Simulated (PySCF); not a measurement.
HGe, charge +1, singlet, at a GFN2-xTB geometry (a state made from the parent by changing its charge).

The PySCF input:
```python
from pyscf import gto, scf, dft, solvent

mol = gto.Mole()
mol.atom = '''
    Ge   -0.000000   -0.000000   -0.049411
    H     0.000000    0.000000    1.581143
'''
mol.basis = '6-31g*'
mol.charge = 1
mol.spin = 0
mol.verbose = 4
mol.build()

mf = dft.RKS(mol)
mf.xc = 'pbe'
mf = mf.PCM()
mf.with_solvent.method = 'IEF-PCM'
mf.with_solvent.eps = 19.264
mf.with_solvent.vdw_scale = 1.0
mf.kernel()
```

### Question
Give the nuclear repulsion energy at the level PBE/6-31G*, IEF-PCM(2-propanol) run with PySCF.

### Answer
10.3852 Eh

### Question
Predict the HOMO-LUMO gap from PBE/6-31G*, IEF-PCM(2-propanol).

### Answer
2.93 eV

### Question
Predict the number of basis functions from PBE/6-31G*, IEF-PCM(2-propanol).

### Answer
34

### Question
What total energy does PBE/6-31G*, IEF-PCM(2-propanol) give?

### Answer
-2076.7653 Eh

### Question
Give the HOMO energy at the level PBE/6-31G*, IEF-PCM(2-propanol).

### Answer
-7.80 eV
